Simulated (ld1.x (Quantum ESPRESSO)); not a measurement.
## Cutoff test, Cd, TM semilocal

Cd, norm-conserving Troullier–Martins (semilocal form), made with ld1.x (Quantum ESPRESSO) 7.5 (BLYP, scalar-relativistic). Core [Kr], reference 4d10 5s2 5p0. Waves: 5s (bound): rc 1.90 bohr; 4d (bound): rc 1.85 bohr; 5p (bound, empty): rc 2.40 bohr. Local part: the p channel. Core correction: Bessel-smoothed model core inside 1.15 bohr.

The pseudo-atom Hamiltonian at the reference potential is diagonalised in spherical Bessel functions j_l(qr) that vanish at 20 bohr, with q² up to the cutoff. All-electron valence levels (Ry): 5s -0.4153, 4d -0.8501, 5p -0.0874.

Task: How do the lowest levels (Ry) of each channel move with the cutoff, and are there ghosts?

Result:

```csv
cutoff (Ry),s #1,s #2,d #1,p #1,p #2,Σ f·Δε (mRy)
8,-0.4076,0.0001,0.0527,-0.0867,0.0447,9043.4
15,-0.4104,-0.0001,-0.0057,-0.0872,0.0446,8454.4
21,-0.4143,-0.0004,-0.2991,-0.0873,0.0446,5511.9
35,-0.4148,-0.0004,-0.7266,-0.0874,0.0446,1235.9
50,-0.4152,-0.0004,-0.8421,-0.0874,0.0446,80.6
70,-0.4153,-0.0004,-0.8499,-0.0874,0.0446,1.7
90,-0.4153,-0.0004,-0.8500,-0.0874,0.0446,1.2
120,-0.4153,-0.0004,-0.8501,-0.0874,0.0446,0.3
400,-0.4153,-0.0004,-0.8501,-0.0874,0.0446,0.0
```

Result: no extra level below or beside the all-electron valence levels (s, d, p tested); the semilocal form is local in each channel, so this says nothing of the separable form that plane-wave codes build from it; 10 mRy is reached at 70 Ry and 1 mRy at 100 Ry.

Its largest configuration-test error is -427 meV.

Timing: the calculation behind this took 1.5 s on one thread (processor not recorded).
